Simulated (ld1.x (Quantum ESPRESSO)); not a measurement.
**Logarithmic derivatives: Fr (Z = 87), RRKJ**

ld1.x (Quantum ESPRESSO) 7.5 input, shortened:

```
&input
   title='Fr', zed=87., rel=1, dft='PBE', iswitch=3,
   config='[Rn] 6d0 7s0 7p0'
 /
 &inputp
   pseudotype=2, tm=.false., rho0=0.005, lloc=-1, rcloc=2.35,
   nlcc=.true., rcore=2.75
 /
3
6S  1  0   2.00   0.00  2.90  2.90  0.0
6P  2  1   6.00   0.00  2.75  2.75  0.0
6D  3  2   0.00   0.00  4.20  4.20  0.0
 &test
   configts(1)='6s2 6p6 6d0 7s0 7p0'
 /
```

The phase is arctan(r·u′/u) with u = r·R(r), unwrapped; energies in Ry, scanned from -4 to 5 Ry. A pole is an energy at which the radial function vanishes at the test radius. The pseudo phase is shifted by a multiple of π to meet the all-electron one at the reference energy, and phase errors are pseudo minus all-electron; the curves can meet again beyond the range given. Levels narrower than the energy grid can be missing from the lists of poles.

```tsv
channel	radius (bohr)	reference energy (Ry)	poles, all-electron	poles, pseudo	unbroken range about the reference energy with phases within 0.05 rad	phase error 1 Ry above the reference energy (rad)
s	4.55	-2.48	-2.47, 0.31, 3.48	-2.47, 0.27, 2.59, 4.28	below -0.5	-0.000
p	4.55	-1.28	-1.24, 1.08, 4.53	-1.24, 1.02, 3.65	below -0.1	-0.010
d	4.55	-0.30	0.05, 2.43	0.05, 2.22, 4.61	below 0.8	-0.016
```

Phases in the p channel:

```
E (Ry)  all-electron  pseudo
 -4.00         1.452   1.452
 -3.76         1.447   1.447
 -3.52         1.442   1.442
 -3.28         1.437   1.437
 -3.04         1.430   1.430
 -2.80         1.422   1.422
 -2.56         1.413   1.413
 -2.32         1.401   1.401
 -2.08         1.386   1.386
 -1.84         1.364   1.364
 -1.60         1.323   1.323
 -1.36         1.037   1.037
 -1.12        -1.730  -1.730
 -0.88        -1.819  -1.819
 -0.64        -1.904  -1.905
 -0.40        -2.058  -2.063
 -0.16        -2.500  -2.526
  0.08        -3.751  -3.804
  0.32        -4.365  -4.387
  0.56        -4.555  -4.569
  0.80        -4.646  -4.658
  1.04        -4.703  -4.717
  1.28        -4.749  -4.766
  1.52        -4.791  -4.817
  1.76        -4.840  -4.886
  2.00        -4.909  -5.018
  2.24        -5.037  -5.482
  2.48        -5.420  -7.137
  2.72        -6.828  -7.592
  2.96        -7.477  -7.719
  3.20        -7.648  -7.782
  3.44        -7.724  -7.823
  3.68        -7.769  -7.857
  3.92        -7.800  -7.891
  4.16        -7.824  -7.931
  4.40        -7.844  -7.995
  4.64        -7.862  -8.156
  4.88        -7.879  -9.417
```

Run time: the run behind this needed 2.2 s of wall time on one thread (processor not recorded).
